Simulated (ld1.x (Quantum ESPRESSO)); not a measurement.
## Which change was made? (Am, TM)

- Element: americium (Am)
- Generator: ld1.x (Quantum ESPRESSO) 7.5
- Type: norm-conserving Troullier–Martins (Kleinman–Bylander form)
- Functional: LDA (PZ)
- Relativity: scalar-relativistic
- Frozen core: [Xe] 4f14 5d10 6s2
- Valence charge: 15
- Reference configuration: 5f7 6p6 6d0 7s1 7p0 (charge +1)
- Partial waves: 7s (bound): rc 3.00 bohr; 6p (bound): rc 2.35 bohr; 6d (bound, empty): rc 2.50 bohr; 5f (bound): rc 1.70 bohr
- Local potential: the f channel
- Core correction: Bessel-smoothed model core inside 1.65 bohr

Cutoffs, loose and tight: the cutoffs (Ry, on a coarse ladder) from which the occupation-weighted sum of valence levels, in a spherical-Bessel basis at the reference potential, stays within 10 and 1 mRy of its value at 400 Ry. They do not see the model core or the augmentation charge, which bear on the density cutoff. Test errors are all-electron minus pseudo excitation energies from the reference, over the configurations 5f7 6p6 6d0 7s2 7p0; 5f7 6p6 6d0 7s0 7p0; 5f6 6p6 6d0 7s0 7p0; 5f7 6p6 6d1 7s1 7p0; 5f7 6p6 6d0 7s0 7p2; 5f6 6p6 6d1 7s1 7p0; 5f5 6p6 6d0 7s0 7p0 (two spin-polarised tests are not counted in the largest error); variants that change the core or the reference have their own tests. The largest error is taken over the tests solved by every variant that gives reliable tests at all, those not shown here included: 5f5 6p6 6d0 7s0 7p0; 5f6 6p6 6d0 7s0 7p0; 5f7 6p6 6d0 7s0 7p0; 5f7 6p6 6d0 7s2 7p0.

The base gives: outcome: generated; cutoff, loose: 100 Ry; cutoff, tight: 120 Ry; bound ghosts: s, p, d; largest test error (meV): -112.

Task: After one change the result is: outcome: generated; cutoff, loose: 140 Ry; cutoff, tight: 160 Ry; bound ghosts: s, p, d; largest test error (meV): +71. Which change was it?
A. type RRKJ; local potential the s channel; rho0 0.001
B. local potential all-electron potential smoothed inside 2.85 bohr (lloc = -1)
C. wave 5f (bound): rc 1.70 bohr becomes 5f (bound): rc 1.36 bohr

Result: C. The others give: type RRKJ; local potential the s channel; rho0 0.001 → outcome: generated; cutoff, loose: 80 Ry; cutoff, tight: 100 Ry; bound ghosts: none; largest test error (meV): -1268 | local potential all-electron potential smoothed inside 2.85 bohr (lloc = -1) → outcome: generated; cutoff, loose: 100 Ry; cutoff, tight: 120 Ry; bound ghosts: s; largest test error (meV): +48.

Time and hardware: 4 timed runs behind this took 3.3 to 5.3 s of wall time each, on one thread (processor not recorded).
